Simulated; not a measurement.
The numbers below are computed, except where a source is named.
Problem. Coherent X-ray form factor from a spherical all-electron density. Level of theory: Dirac Kohn-Sham, BLYP, spin-unpolarised, spherical densities, finite nucleus; Fermi nuclear charge, rms radius of each element as measured or else 0.836 A^(1/3) + 0.57 fm (a radial shooting solver on a logarithmic mesh with Libxc functionals).

sin(theta)/lambda (1/angstrom)  f0 (electrons)
0.05                                    86.464
0.1                                     84.908
0.15                                    82.476
0.2                                     79.377
0.25                                    75.844
0.3                                     72.103
0.4                                     64.698
0.5                                     58.070
0.6                                     52.466
0.8                                     43.818
1                                       37.414
1.25                                    31.191
1.5                                     26.173
2                                       18.988

The species is in the configuration that NIST lists as its ground one. Which atom or ion scatters so?

Solution. The curium ion Cm9+, [Hg] 5f5 6p2. Extrapolating in s^2 from the first two rows gives f0(0) = 87.0, near the electron count 87; among species with that count, the fall with angle is slower the higher Z, and the table is that of Z = 96; from so few rows the species is fixed only to a neighbour or two.

The calculation behind this took 0.25 s on one thread (processor not recorded).
